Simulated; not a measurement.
Program: an electronic-structure code.

Input:

```yaml
crystal:
  periodic: [false, false, false]
  atoms:
    - { symbol: O, position_ang: [-1.513328, -0.561005, -0.09925] }
    - { symbol: C, position_ang: [-0.370678, -0.230154, 0.094961] }
    - { symbol: Si, position_ang: [0.49496, 0.394623, 1.658794] }
    - { symbol: Cl, position_ang: [-0.707977, 1.002843, 3.206801] }
    - { symbol: Sb, position_ang: [0.949004, -0.463639, -1.773243] }
    - { symbol: O, position_ang: [-0.714326, -1.171508, -2.561513] }
    - { symbol: H, position_ang: [1.360632, 1.521545, 1.167387] }
    - { symbol: H, position_ang: [1.347917, -0.771707, 2.077748] }
    - { symbol: H, position_ang: [0.628278, 1.25576, -1.928633] }
    - { symbol: H, position_ang: [-1.391381, -1.027959, -1.840151] }
basis:
  gaussian: { orbitals: def2-SVP }
hamiltonian:
  xc: lda
neb:
  order_check: false
  images: 9
  f_tol: 0.05
  max_iterations: 8
  initial_path: linear
  final_atoms:
    - { symbol: O, position_ang: [-1.24444332, 0.45787507, -0.50160091] }
    - { symbol: C, position_ang: [-0.15127339, 0.03040827, 0.05108767] }
    - { symbol: Si, position_ang: [0.48505422, 0.44348859, 1.73748856] }
    - { symbol: Cl, position_ang: [-0.73095063, -0.18887505, 3.28322607] }
    - { symbol: Sb, position_ang: [1.06665734, -1.18038622, -1.09373074] }
    - { symbol: O, position_ang: [-0.48541298, -0.82761734, -2.43128424] }
    - { symbol: H, position_ang: [0.71755947, 1.91660628, 1.92691179] }
    - { symbol: H, position_ang: [1.78684162, -0.32331426, 1.76806216] }
    - { symbol: H, position_ang: [-0.16958368, -0.41089248, -3.25774177] }
    - { symbol: H, position_ang: [-1.19134764, 0.03150612, -1.4795176] }
  spring: -5.0
```

Launched with:

```bash
$ dft run input.yaml --threads 2 --pin off --max-ram 3072MiB --backend cpu --events-out ev --progress --plain --runs-dir out
```

**Question.** Does this input run?

**Answer.** The input was rejected before any iteration.

```
Error: invalid value for `neb.spring`: must be finite and > 0; got -5 eV/Å²
```

The LDA/def2-SVP path search behind this (10 atoms in its input) lasted 0.03 s of wall time on 2 threads of Intel Xeon Platinum 8488C (Sapphire Rapids). The host was shared with other jobs. The program was a development build.
